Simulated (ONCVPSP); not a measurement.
# V (Z = 23): ONCV pseudisation with PBE, scalar-relativistic reference atom.

| Quantity | Value |
| --- | --- |
| Element | V (Z = 23) |
| Generator | ONCVPSP 4.0.1 |
| Type | optimised norm-conserving Vanderbilt (ONCV) |
| Functional | PBE |
| Relativity | scalar-relativistic |
| Frozen core | [Ar] |
| Valence charge | 5 |
| Reference configuration | 3d3 4s1 (charge +1) |
| Partial waves | 4s: rc 2.40 bohr, ncon 5, nbas 10, qcut 2.4 1/bohr, 1 projector; p scattering state at 0.07 Ha: rc 1.85 bohr, ncon 4, nbas 7, qcut 4.5 1/bohr, 3 projectors, debl 1.3 Ha; 3d: rc 2.25 bohr, ncon 4, nbas 9, qcut 6.9 1/bohr, 2 projectors, debl 1.1 Ha |
| Local potential | polynomial inside 1.35 bohr (lpopt 5, dvloc0 6 Ha) |
| Core correction | Teter function, fcfact 5.75, rcfact 1.45 |

(1) Does this generation succeed?

Answers

(1) No. ONCVPSP 4.0.1 stopped with "optimize: ERROR ps0norm > uunorm, code will stop": the continuity conditions at rc already need more norm inside rc than the all-electron wave has, so norm conservation cannot be met. It happened in the p channel.

Timing: the ONCVPSP run behind this lasted 0.71 s of wall time on one thread (processor not recorded).
